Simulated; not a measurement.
Results of a calculation; reference values are marked as such.
Db4+, configuration [Hg] 5f14 6p(1/2: 2, 3/2: 3) 6d(3/2: 2, 5/2: 0) (not the ground configuration).

Code: a radial shooting solver on a logarithmic mesh with Libxc functionals. Model: Dirac Kohn-Sham, relativistic LDA (MacDonald-Vosko exchange, VWN5 correlation), spin-unpolarised, spherical densities, finite nucleus; Fermi nuclear charge, rms radius 5.96 fm (estimated from 0.836 A^(1/3) + 0.57 fm).

Energy parts (eV):
| part | energy |
|---|---|
| total | -1077102.76 |
| kinetic | 1431944.18 |
| electron-nucleus | -2884789.63 |
| Hartree | 388865.68 |
| exchange-correlation | -13122.98 |

Orbitals (lengths in bohr, moments of r in powers of bohr; r(90%) holds 90 % of the orbital's charge):
orbital,occ.,eigenvalue (eV),<1/r>,<r>,r(90%),<r^4>
1s1/2,2,-159729.8,158.0,0.01113,0.0210,9.545e-08
2s1/2,2,-31522.72,41.37,0.04574,0.0733,0.00001198
2p1/2,2,-30604.75,41.53,0.03617,0.0625,6.494e-06
2p3/2,4,-23172.49,26.51,0.04826,0.0786,0.00001596
3s1/2,2,-8320.188,14.77,0.1200,0.178,0.0004258
3p1/2,2,-7885.816,14.72,0.1116,0.170,0.0003496
3p3/2,4,-6112.574,10.71,0.1332,0.200,0.0006696
3d3/2,4,-5435.744,10.62,0.1139,0.177,0.0004079
3d5/2,6,-5106.730,9.942,0.1199,0.185,0.0004854
4s1/2,2,-2310.926,6.329,0.2580,0.370,0.008133
4p1/2,2,-2104.162,6.233,0.2541,0.369,0.007965
4p3/2,4,-1611.665,4.857,0.2945,0.425,0.01407
4d3/2,4,-1287.924,4.694,0.2867,0.424,0.01366
4d5/2,6,-1202.717,4.451,0.2979,0.439,0.01579
4f5/2,6,-773.9034,4.230,0.2783,0.426,0.01377
4f7/2,8,-749.4516,4.139,0.2836,0.433,0.01473
5s1/2,2,-585.7514,2.907,0.5175,0.729,0.1253
5p1/2,2,-497.0665,2.798,0.5296,0.752,0.1410
5p3/2,4,-363.0223,2.262,0.6130,0.870,0.2529
5d3/2,4,-233.6403,2.049,0.6602,0.956,0.3646
5d5/2,6,-213.9760,1.948,0.6876,0.996,0.4298
6s1/2,2,-124.3107,1.232,1.111,1.57,2.684
6p1/2,2,-95.8098,1.116,1.209,1.73,3.895
6p3/2,3,-72.3916,0.8966,1.445,2.07,7.930
5f5/2,6,-67.0753,1.497,0.8780,1.36,1.531
5f7/2,8,-63.6879,1.455,0.9021,1.40,1.724
6d3/2,2,-40.6000,0.6726,1.881,2.75,24.41
6d5/2,0,-38.6315,0.6397,1.967,2.87,28.94

The highest occupied level is 6d3/2 at -40.600 eV. The electron density at the nucleus is 1.838e+07 e/bohr^3.

The calculation behind this needed 0.27 s of wall time on one thread (processor not recorded).
